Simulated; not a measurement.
Reactions of AlF2HS, SMILES `[F][Al]([F])[SH]`.

Gas-phase electronic energies from the program, PBE0-D4/def2-TZVP geometries. CCSD(T)/CBS adds triple-zeta CCSD(T) − MP2 to the extrapolated MP2 energy (def2 sets, frozen cores). This one scheme is used for every species. Double bonds are as drawn, so ΔE can hold a change between cis and trans. Functionals use def2-TZVPP. B3LYP here is the variant with VWN-RPA as its local correlation; programs differ in this. Open shells (•) are unrestricted, without spin–orbit coupling. For Se, Ti outer-core shells are correlated without core-valence functions, which leaves a few kJ/mol of doubt a bond. Scalar relativity is left out up to krypton. Each species was taken in one conformer, which may not be the lowest. Close contacts that the SMILES don't draw, and that count in the energies: F···Al 2.03 Å in `[F][Al]([F])[O]CC(F)(F)F`.

```json
{"reaction": "`[F][Al]([F])[SH]` → `[F][Al][F]`• + `[SH]`•", "B3LYP-D4 (kJ/mol)": "386", "PBE-D4 (kJ/mol)": "393"}
{"reaction": "`[F][Al]([F])[SH]` + H₂ → `[F][AlH][SH]` + H–F", "B3LYP-D4 (kJ/mol)": "160", "PBE-D4 (kJ/mol)": "152"}
{"reaction": "`[F][Al]([F])[SH]` + `[SiH3]BO[SiH3]` → `[F][Al]([F])[SiH3]` + `[SiH3]OBS`", "B3LYP-D4 (kJ/mol)": "-6", "PBE-D4 (kJ/mol)": "-14"}
{"reaction": "`[F][Al]([F])[SH]` + CH₃OH → `C[O][Al]([F])[SH]` + H–F", "B3LYP-D4 (kJ/mol)": "46", "PBE-D4 (kJ/mol)": "47"}
{"reaction": "`[F][Al]([F])[SH]` + HCl → `[F][Al]([SH])[Cl]` + H–F", "B3LYP-D4 (kJ/mol)": "23", "PBE-D4 (kJ/mol)": "17"}
{"reaction": "`[F][Al]([F])[SH]` + `[OH][Ti]([F])([F])[F]` → `[OH][Al]([F])[SH]` + `[F][Ti]([F])([F])[F]`", "B3LYP-D4 (kJ/mol)": "6", "PBE-D4 (kJ/mol)": "1"}
{"reaction": "`[F][Al]([F])[SH]` + `OCC(F)(F)F` → `[F][Al]([F])[O]CC(F)(F)F` + H₂S", "B3LYP-D4 (kJ/mol)": "-32", "PBE-D4 (kJ/mol)": "-21"}
{"reaction": "`[F][Al]([F])[SH]` + `C/C=C(\\O)[SiH3]` → `[OH][Al]([F])[SH]` + `C/C=C(\\F)[SiH3]`", "B3LYP-D4 (kJ/mol)": "48", "PBE-D4 (kJ/mol)": "50"}
{"reaction": "`[F][Al]([F])[SH]` + `C[SeH]` → `C[Se][Al]([F])[F]` + H₂S", "B3LYP-D4 (kJ/mol)": "-3", "PBE-D4 (kJ/mol)": "-3"}
{"reaction": "`[F][Al]([F])[SH]` + H₂O → `[OH][Al]([F])[F]` + H₂S", "B3LYP-D4 (kJ/mol)": "-24", "PBE-D4 (kJ/mol)": "-13"}
```

Q: Give the CCSD(T)/CBS values in the same order. (Estimate.)

A: Computed: 409, 158, -2, 46, 19, 12, -33, 53, -4, -20 kJ/mol.

Largest T1 diagnostic: 0.023, for `[F][Ti]([F])([F])[F]`.

Wall times of runs on species here (2 to 13 atoms): PBE-D4/def2-TZVPP single point (25 runs), 0.1 to 14 s each on 2 to 4 threads, plus one NVIDIA H100 GPU for one of the runs; B3LYP-D4/def2-TZVPP single point (25 runs), 0.1 to 19 s each on 2 to 4 threads, plus one NVIDIA H100 GPU for one of the runs; PBE0-D4/def2-TZVP relaxation (25 runs), 0.15 s to 2 min each on 2 to 4 threads, plus one NVIDIA H100 GPU for 2 of the runs; PBE0-D4/def2-TZVP vibrational analysis (22 runs), 0.15 s to 3.1 min each on 2 to 4 threads. They ran on various AMD EPYC and Arm Neoverse processors (where recorded). Some hosts and some GPUs were shared with other jobs. The program was a development build.
